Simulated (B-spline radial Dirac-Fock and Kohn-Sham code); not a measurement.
Pa⁸⁶⁺: scattering cross sections and density moments

System: protactinium as Pa⁸⁶⁺, [He] 2s2 2p1.

These are calculated numbers from a radial finite-basis atomic code; the model is relativistic Hartree-Fock (Dirac-Fock) wave functions, averaged over the configuration.

```
Sum of ⟨r⟩                          : 0.1899 bohr
Sum of ⟨r²⟩                         : 0.01118 bohr²
Sum of ⟨1/r⟩                        : 329.77 per bohr
Langevin diamagnetic susceptibility : -0.00886 × 10⁻⁶ cm³/mol
Lamb shielding (α²/3)Σ⟨1/r⟩         : 5853 ppm
```

Coherent scattering is the Thomson cross section weighted by f₀², without anomalous dispersion; incoherent scattering is Klein-Nishina weighted by S. The Lamb formula is the non-relativistic shielding expression. Electron correlation is left out. A dash stands where the photon energy is too low for the impulse approximation behind that column.

| hν (keV) | coherent (b) | incoherent (b) | incoherent per electron (b) |
| --- | --- | --- | --- |
| 1 | 16.63 | – | – |
| 2 | 16.62 | – | – |
| 8.0478 | 16.52 | – | – |
| 10 | 16.45 | – | – |
| 30 | 15.16 | – | – |
| 50 | 13.09 | – | – |
| 200 | 3.745 | 1.198 | 0.240 |
| 1000 | 0.3258 | 0.9604 | 0.192 |

Incoherent scattering overtakes coherent scattering between 200 and 1000 keV.
